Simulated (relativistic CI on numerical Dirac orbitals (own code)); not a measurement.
# Mt LXXVII: q coefficients and field-shift factors

Computed by Dirac-Coulomb-Breit CI, separate exchange-only KLI orbitals for each configuration, derivatives by finite differences, unscaled Slater integrals, QED left out (own radial code, finite nucleus).

Configuration list (outside the closed core [Ar] 3d10): 4s2 4p3, 4s2 4p2 4d, 4s 4p4, 4s2 4p 4d2, 4s2 4p2 4f, 4p5, 4s 4p3 4d, 4s2 4p 4f2. Levels of other configurations are missing.

With x = (α/α₀)² − 1 an excitation energy changes as ω = ω₀ + qx; K = 2q/ω₀ is the relative enhancement. Terms are leading LS components, so labels can repeat. The field-shift factor is F = δν/δ⟨r²⟩ for the transition from the lowest level.

Lowest level 4s2 4p3 2P°_3/2.

| Level | ω₀ (cm⁻¹) | q (cm⁻¹) | K | F (GHz/fm²) |
| --- | --- | --- | --- | --- |
| 4s2 4p2 4d 2D_3/2 | 2339194 | 204100 | 0.175 | 404 |
| 4s2 4p2 4d 2D_5/2 | 3650086 | 1.487e+06 | 0.815 | 651 |
| 4s2 4p2 4f 2F°_5/2 | 6115906 | 1.612e+06 | 0.527 | 747 |
| 4s2 4p3 4S°_3/2 | 6425619 | 1.091e+07 | 3.4 | -17300 |
| 4s2 4p3 2D°_5/2 | 6499883 | 1.077e+07 | 3.32 | -17100 |
| 4s2 4p2 4f 2F°_7/2 | 6535399 | 1.863e+06 | 0.57 | 1120 |
| 4s2 4p3 2P°_1/2 | 6594503 | 1.091e+07 | 3.31 | -17300 |
| 4s 4p4 4P_5/2 | 8138073 | 1.134e+07 | 2.79 | -82500 |
| 4s 4p4 2S_1/2 | 8364113 | 1.133e+07 | 2.71 | -80000 |
| 4s 4p4 2P_3/2 | 8373245 | 1.129e+07 | 2.7 | -75600 |
| 4s2 4p2 4d 4F_5/2 | 8750571 | 1.11e+07 | 2.54 | -17000 |
| 4s2 4p2 4d 4D_1/2 | 8766024 | 1.112e+07 | 2.54 | -17100 |
| 4s2 4p2 4d 4F_3/2 | 8768604 | 1.112e+07 | 2.54 | -18200 |
| 4s2 4p2 4d 2G_7/2 | 8828432 | 1.11e+07 | 2.51 | -16800 |
| 4s2 4p2 4d 2D_5/2 | 9052605 | 1.111e+07 | 2.45 | -17700 |
| 4s2 4p2 4d 2D_3/2 | 9097954 | 1.111e+07 | 2.44 | -23600 |
| 4s2 4p2 4d 2P_1/2 | 9104013 | 1.111e+07 | 2.44 | -20100 |
| 4s2 4p2 4d 4D_7/2 | 9939745 | 1.238e+07 | 2.49 | -16600 |
| 4s2 4p2 4d 2G_9/2 | 10025027 | 1.236e+07 | 2.47 | -16500 |
| 4s2 4p2 4d 2P_3/2 | 10053333 | 1.239e+07 | 2.47 | -16900 |
| 4s2 4p2 4d 2F_5/2 | 10080162 | 1.239e+07 | 2.46 | -16700 |
| 4s2 4p2 4d 4P_5/2 | 10212404 | 1.237e+07 | 2.42 | -17300 |
| 4s2 4p2 4d 2F_7/2 | 10239494 | 1.238e+07 | 2.42 | -16500 |

At this charge energies of transitions that change n are usually good to better than 1 %, and those within a shell (Δn = 0) to a few per cent.
